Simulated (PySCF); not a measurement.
How exact exchange moves a shielding

Molecule: `CS[SiH2][Se]C`, C₂H₈SSeSi.

Bonds (- single, = double, # triple, : aromatic): C1-S2 1.822 Å, S2-Si3 2.133 Å, Si3-Se4 2.283 Å, Se4-C5 1.958 Å. C1 carries H6, H7, H8; Si3 carries H9, H10; C5 carries H11, H12, H13.

GIAO shieldings (ppm, equivalent atoms averaged) in PySCF 2.14.0 with density-fitted response routines on the PBE0-D3(BJ)/def2-SVP geometry, basis pcSseg-1, gas phase, non-relativistic:

```tsv
functional	exact exchange (%)	σ(C5)	σ(S2)	σ(Si3)	σ(Se4)
BLYP	0	162.1	618.0	312.3	1960.1
BP86	0	166.9	639.4	323.7	2014.1
PBE	0	167.7	642.3	325.9	2021.4
B3LYP	20	167.2	647.1	327.3	2030.5
PBE0	25	173.2	676.2	344.1	2102.9
BHandHLYP	50	173.6	684.0	350.1	2122.9
HF	100	182.8	740.4	391.8	2267.2
```

(1) Fit each shielding as a line in the percentage of exact exchange.

(2) What does the line predict for mPW1PW91 (25 %), and what does the run give?

Answers

(1) σ(C5) = 165.7 + 0.17 x (rms 2.2 ppm); σ(S2) = 634.2 + 1.07 x (rms 9.8 ppm); σ(Si3) = 319.8 + 0.70 x (rms 5.6 ppm); σ(Se4) = 1999.9 + 2.67 x (rms 24.5 ppm). The functionals also differ in their semilocal parts, which the line can't hold; Hartree–Fock has no correlation at all.

(2) σ(C5): 169.9 predicted, 172.0 computed; σ(S2): 661.0 predicted, 673.0 computed; σ(Si3): 337.3 predicted, 342.2 computed; σ(Se4): 2066.7 predicted, 2093.8 computed ppm.

Time and hardware: 8 timed runs behind this (inputs of 13 atoms) needed 19 to 27 s of wall time each (median 24 s), on one thread of Arm Neoverse V1. Of these: HF/pcSseg-1 NMR shielding, 19 s; PBE0/pcSseg-1 NMR shielding, 24 s; mPW1PW91/pcSseg-1 NMR shielding, 25 s; BP86/pcSseg-1 NMR shielding, 27 s. This isn't a like-for-like benchmark. The hosts were shared, so the times are rough.
